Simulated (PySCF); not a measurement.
C3H7O, doublet, geometry from GFN2-xTB; LC-WPBE/6-31G, TDA (PySCF).

This input is right and runs as meant.

Input for PySCF:
```python
from pyscf import gto, scf, dft, tdscf

mol = gto.M(
    atom='''
C    -1.89175364   -0.25111454    0.13756691
C    -0.54278286    0.34096135    0.24425615
C     0.62959576   -0.25723789   -0.42940621
O     1.86502341    0.25776753    0.01402311
H    -1.83900971   -1.27983539   -0.21291529
H    -2.40551218   -0.22914725    1.10108824
H    -2.52179415    0.31157393   -0.56172271
H    -0.42720184    1.30971653    0.69991950
H     0.60850591   -1.35748450   -0.31611433
H     0.61978448   -0.05607560   -1.51443981
H     1.87468477    0.24345857    0.97749831
''',
    basis='6-31g',
    spin=1,
    verbose=4,
)

mf = dft.UKS(mol)
mf.xc = 'lc_wpbe'
mf.kernel()
td = mf.TDA()
td.nstates = 5
td.kernel()
td.analyze()
```

It converges to -193.50690 Eh.

Edit:
```diff
 ''',
-    basis='6-31g',
+    basis='sto-3g',
     spin=1,
```

What does the program do after this edit?

A minimal basis was used for excited states. The run ends without an error and gives excitation energies of 5.76, 7.63, 8.70, 9.49, 10.33 eV, where the correct input gives 5.90, 7.12, 7.26, 7.64, 7.93 eV.

Edit:
```diff
 td.nstates = 5
+td.analyze()
 td.kernel()
-td.analyze()
```

What happens when this is run?

td.analyze() was called ahead of td.kernel(). The run stops with an error: `TypeError: unsupported operand type(s) for *: 'NoneType' and 'float'`.

Edit:
```diff
 mf.kernel()
-td = mf.TDA()
+td = mf.TDDFT_TDA()
 td.nstates = 5
```

What happens when this is run?

The class name is misspelt. The run stops with an error: `AttributeError: 'UKS' object has no attribute 'TDDFT_TDA'`.
